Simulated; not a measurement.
Species: Ac II. Configuration: [Rn] 7s2. All-electron calculation, scalar-relativistic Kohn-Sham, PBEsol, spin-polarised, spherical densities, finite nucleus; Fermi nuclear charge, rms radius 5.6697 fm. Program: a radial shooting solver on a logarithmic mesh with Libxc functionals.

Local quantities along the radius. ELF = 1/(1 + alpha^2) is the electron localisation function; alpha = (tau - tau_W)/tau_unif compares the Pauli kinetic energy density with that of the uniform gas (summed over spins); r v_xc is r times the local exchange-correlation potential of spin up (hartree bohr). tau is taken from the large components.

r (bohr)    ELF    alpha   r v_xc
0.001462  0.999  0.02563  -0.1751
0.002013  0.999  0.03137  -0.2129
0.00275   0.998  0.04070  -0.2578
0.003787  0.997  0.05785  -0.3112
0.005215  0.992  0.09176  -0.3690
0.007124  0.974   0.1640  -0.4243
0.009811  0.894   0.3435  -0.4720
0.01351   0.626   0.7726  -0.5048
0.01846   0.356    1.346  -0.5345
0.02542   0.415    1.187  -0.6225
0.03473   0.675   0.6946  -0.7682
0.04782   0.724   0.6172  -0.8767
0.06586   0.446    1.114  -0.8986
0.08997   0.406    1.210  -0.9878
0.1239    0.694   0.6639   -1.197
0.1706    0.512   0.9764   -1.195
0.2331    0.347    1.372   -1.214
0.321     0.707   0.6431   -1.475
0.4421    0.523   0.9545   -1.377
0.6039    0.361    1.330   -1.240
0.8317    0.656   0.7248   -1.320
1.145     0.407    1.206   -1.161
1.565     0.508   0.9846   -1.100
2.155     0.594   0.8262   -1.011
2.968     0.236    1.798  -0.8067
4.054     0.575   0.8601  -0.7651
5.583     0.967   0.1854  -0.5378
7.689     0.997  0.05194  -0.3512
10.5      1.000  0.01946  -0.1316

On this mesh the ELF has minima near r = 0.022, 0.077, 0.20, 0.51, 1.3, 3.0 bohr, which separate the shells, and maxima near 0.041 (0.74), 0.12 (0.69), 0.32 (0.71), 0.83 (0.66), 1.8 (0.64).

Cost: the calculation behind this took 0.46 s of wall time on one thread (processor not recorded).
